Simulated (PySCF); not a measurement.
Property card for ZnMe2(en), `[CH3][Zn]1([CH3])<-[NH2]CC[NH2]->1`

ZnMe2(en), C4H14N2Zn (singlet state).
Cartesian coordinates in Å at the PBE0-D3(BJ)/def2-SVP level; atoms count from 1:
```xyz
21
C4H14N2Zn angstrom
Zn     0.9923   -0.0116    0.6992
C      0.2967   -0.0495    2.5750
H     -0.8094   -0.0174    2.6229
H      0.6554    0.8040    3.1780
H      0.6002   -0.9561    3.1287
C      2.5278    0.0266   -0.5826
H      2.2071    0.2334   -1.6225
H      3.0762   -0.9325   -0.6152
H      3.2811    0.7949   -0.3341
N     -0.4961    1.4344   -0.2784
C     -1.2594    0.6971   -1.2707
C     -1.6410   -0.6747   -0.7349
N     -0.4509   -1.4261   -0.3766
H     -1.0894    1.7880    0.4702
H     -0.0041    2.2249   -0.6878
H     -2.1740    1.2205   -1.6083
H     -0.6217    0.5690   -2.1611
H     -2.2477   -0.5477    0.1770
H     -2.2851   -1.1854   -1.4756
H      0.0407   -1.7727   -1.1989
H     -0.6694   -2.2236    0.2157
```

PBE0-D3(BJ)/def2-SVP geometry optimisation, gas phase (PySCF):

* Rotational constants A, B, C: 2.253, 1.396, 1.248 GHz

**PBE0/def2-SVPD ground state and vertical TDDFT (core frozen in the response) (PySCF)**

* Dipole moment: 5.93 D
* HOMO energy: -5.73 eV
* LUMO energy: 0.09 eV
* HOMO–LUMO gap: 5.82 eV
* Lowest singlet excitation: 4.95 eV (251 nm, f = 0.028)
* Lowest triplet excitation (Tamm–Dancoff): 4.85 eV
* Static isotropic polarisability: 96.6 au
* Electronic spatial extent ⟨r²⟩ about the centre of nuclear charge: 1199 bohr²

B3LYP/pcSseg-1 (pcSseg-2 on Zn) ground state and GIAO shieldings, non-relativistic (PySCF):

* 13C chemical shifts (computed TMS as zero) by class: 44.8 (C11/C12), -17.7 (C2/C6) ppm
* 1H chemical shifts (computed TMS as zero) by class: 2.73 (H16/H17/H18/H19), 0.88 (H14/H15/H20/H21), -1.09 (H3/H4/H5/H7/H8/H9) ppm

From PBE/pcJ-1 Zn:pcSseg-1 indirect spin-spin coupling, non-relativistic, gas phase; spin–dipole term left out for some pairs (PySCF):

- Largest of the computed one-bond spin–spin couplings (means over like bonds): 13C–1H +126.6 (C11–H16 and 3 like it), 13C–1H +110.9 (C2–H3 and 5 like it), 15N–1H -65.4 (N10–H14 and 3 like it), 13C–13C +34.4 (C11–C12), 15N–13C -3.4 (N10–C11 and 1 like it) Hz

Monoisotopic mass (most abundant isotopes): 154.0448 u.

The rotational constants make it an asymmetric top with κ = (2B − A − C)/(A − C) = -0.71, nearer the prolate limit (−1). No computed singlet falls in the visible range (750 to 380 nm, 1.65 to 3.26 eV); S1 lies 1.69 eV above its blue end. The 15 singlets span 4.95 to 7.07 eV, and their oscillator strengths add up to 0.38. S1 lies 0.87 eV below the HOMO–LUMO gap; its leading configuration is HOMO→LUMO, weight 0.97.

Geometry: PBE0-D3(BJ)/def2-SVP; no solvent or vibrations. NMR classes are plain means over equivalent atoms (diastereotopic ones count apart unless rotation or inversion swaps them), as if these changed places fast; in this geometry the members of some classes differ.

For the TDDFT job (PBE0/def2-SVPD), on AMD EPYC 9R45, 2 threads, shared host with 96 logical CPUs at a one-minute load of 26, this took 28 s wall, 68 s CPU (grids of density and orbitals included) and 1.6 GiB of memory at its peak.
